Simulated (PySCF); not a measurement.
# [Ra(H2O)2]2+: one run

[Ra(H2O)2]2+ (singlet). PySCF 2.14.0, RKS CAM-B3LYP, Ra CRENBL with ECP78, O def2-SVP, H def2-SVP; non-relativistic Hamiltonian with scalar-relativistic core potentials where named; density fitting; no spin-orbit coupling. Purpose: singlet excitations, Tamm-Dancoff CAM-B3LYP.

```python
mol = gto.M(atom='''
Ra    -0.00000     0.00000    -0.00000
O     -0.00000     0.00000     2.74036
H      0.54129     0.54129     3.35641
H     -0.54129    -0.54129     3.35641
O      0.00000    -0.00000    -2.74036
H      0.54129    -0.54129    -3.35641
H     -0.54129     0.54129    -3.35641''',
    basis={'Ra': 'CRENBL', 'O': 'def2-SVP', 'H': 'def2-SVP'},
    ecp={'Ra': 'CRENBL'},
    charge=2, spin=0)
mf = dft.RKS(mol, xc='CAMB3LYP')
mf.grids.atom_grid = (50, 194)
mf = mf.density_fit()  # fitting sets: Ra AutoAux, O def2-universal-JKFIT, H def2-universal-JKFIT
mf.conv_tol = 1e-08; mf.max_cycle = 55
mf.kernel(dm0)  # dm0: converged density of the relaxed state
td = mf.TDA(); td.nstates = 8; td.kernel()
```

Run from Python with OMP_NUM_THREADS=2; the lines above give its settings. Where DIIS fails, smearing, a level shift and second-order steps follow.
It took 17 s on 2 threads of Arm Neoverse V2, with other jobs on the host, from an already converged density.

Task: Where do the frontier levels lie, over both spins?

Result: HOMO -19.82 eV, LUMO -9.23 eV. 

Task: What are the Mulliken charges and spins?

Result: 
```
atom  charge (e)  spin (e)
 Ra1       1.697     0.000
  O2      -0.365     0.000
  H3       0.258     0.000
  H4       0.258     0.000
  O5      -0.365     0.000
  H6       0.258     0.000
  H7       0.258     0.000
```

Task: Which singlet excitations follow (Tamm-Dancoff, 8 states)?

Result: 
```
state    eV  oscillator strength
    1  7.68               0.0198
    2  7.68               0.0198
    3  9.09               0.0000
    4  9.09               0.0000
    5  9.13               0.0013
    6  9.13               0.0013
    7  9.14               0.0000
    8  9.15               0.0000
```

The geometry was relaxed with PBE (Ra CRENBL with ECP78, O def2-SVP, H def2-SVP).
